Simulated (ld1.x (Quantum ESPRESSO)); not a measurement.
neptunium (Np) TM semilocal: all-electron and pseudo phase curves

| Item | Value |
| --- | --- |
| Element | Np |
| Generator | ld1.x (Quantum ESPRESSO) 7.5 |
| Type | norm-conserving Troullier–Martins (semilocal form) |
| Functional | Wu–Cohen |
| Relativity | scalar-relativistic |
| Frozen core | [Xe] 4f14 5d10 6s2 |
| Valence charge | 13 |
| Reference configuration | 5f4 6p6 6d1 7s2 7p0 |
| Partial waves | 7s (bound): rc 3.10 bohr; 6p (bound): rc 1.80 bohr; 6d (bound): rc 3.35 bohr; 5f (bound): rc 1.80 bohr |
| Local potential | the f channel |
| Core correction | none |

The phase is arctan(r·u′/u) with u = r·R(r), unwrapped; energies in Ry, scanned from -4 to 5 Ry. A pole is an energy at which the radial function vanishes at the test radius. The pseudo phase is shifted by a multiple of π to meet the all-electron one at the reference energy, and phase errors are pseudo minus all-electron; the curves can meet again beyond the range given. Levels narrower than the energy grid can be missing from the lists of poles. n/a: not evaluated, since a narrow level or a reset projector energy made the automatic matching unsafe.

```
channel  radius (bohr)  reference energy (Ry)  poles, all-electron  poles, pseudo  unbroken range about the reference energy with phases within 0.05 rad  phase error 1 Ry above the reference energy (rad)
      s           3.66                  -0.32                 0.87     0.77, 3.43                                                                    n/a                                                n/a
      p           3.66                  -1.76          -1.71, 2.07    -1.71, 2.00                                                              below 3.6                                             -0.001
      d           3.66                  -0.17           0.28, 3.97     0.28, 3.71                                                              below 1.4                                             -0.007
      f           3.66                  -0.31          -0.28, 2.48    -0.28, 2.54                                                              below 3.7                                             +0.008
```

Phases in the f channel:

| E (Ry) | all-electron | pseudo |
| --- | --- | --- |
| -4.00 | 1.440 | 1.440 |
| -3.52 | 1.432 | 1.432 |
| -3.04 | 1.423 | 1.423 |
| -2.56 | 1.411 | 1.411 |
| -2.08 | 1.396 | 1.396 |
| -1.60 | 1.375 | 1.375 |
| -1.12 | 1.345 | 1.345 |
| -0.64 | 1.278 | 1.278 |
| -0.16 | -1.781 | -1.781 |
| 0.32 | -1.972 | -1.970 |
| 0.80 | -2.412 | -2.398 |
| 1.28 | -3.989 | -3.957 |
| 1.76 | -4.515 | -4.503 |
| 2.24 | -4.666 | -4.657 |
| 2.72 | -4.751 | -4.741 |
| 3.20 | -4.831 | -4.814 |
| 3.68 | -4.957 | -4.915 |
| 4.16 | -5.408 | -5.177 |
| 4.64 | -7.245 | -6.744 |

The calculation behind this needed 4.3 s of wall time on one thread (processor not recorded).
